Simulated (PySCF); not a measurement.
C2H9BSe: core ionisation energies

Species: B(SeMe2)H3, C₂H₉BSe.
Structure used (PBE0-D3(BJ)/def2-SVP), in Å, numbered top down from 1:
```
atom  x, y, z in Å
B1     0.563    0.794   -1.548
Se2    0.463    0.654    0.514
C3     0.939   -1.200    0.785
C4    -1.441    0.470    0.789
H5     0.370   -1.817    0.077
H6     0.742   -1.493    1.825
H7     2.011   -1.287    0.568
H8    -1.832   -0.272    0.081
H9    -1.647    0.181    1.828
H10   -1.890    1.450    0.578
H11    1.764    0.724   -1.758
H12    0.086    1.897   -1.765
H13   -0.095   -0.154   -1.952
```

Method: PySCF 2.14.0, delta-SCF UKS SCAN, pcX-2 on the ionised atom, pcseg-1 elsewhere, spin-free X2C. Vertical ΔSCF values, vacuum level as zero.

Question: Give the core binding energies atom by atom.

Answer: 
| atom(s) | environment | level | binding energy (eV) | count |
| --- | --- | --- | --- | --- |
| B1 | boron bonded to Se and 3 H | B 1s | 193.63 | 1 |
| C3/C4 | carbon bonded to Se and 3 H | C 1s | 291.48 | 2 |

Question: Give the binding energy of C 1s of C3/C4 in hartree and in kJ/mol.

Answer: 291.48 eV = 10.7117 Eh = 28124 kJ/mol.

Question: Which photon energy gives electrons from C 1s of C3/C4 a kinetic energy of 150 eV, and what is their de Broglie wavelength?

Answer: hν = 291.48 + 150 = 441.48 eV, recoil neglected; λ = 12.264 Å/√(E/eV) = 1.00 Å.

Atoms equivalent by their bonding share one computed value, that of the first of them. No level of selenium is listed. Isolated species at its PBE0-D3(BJ)/def2-SVP geometry, gas phase.

Time and hardware: the PySCF run behind this (13 atoms in its input) took 23 s (wall time) on one thread of AMD EPYC, with a peak memory of 0.55 GiB. The host was shared, so the time is rough.
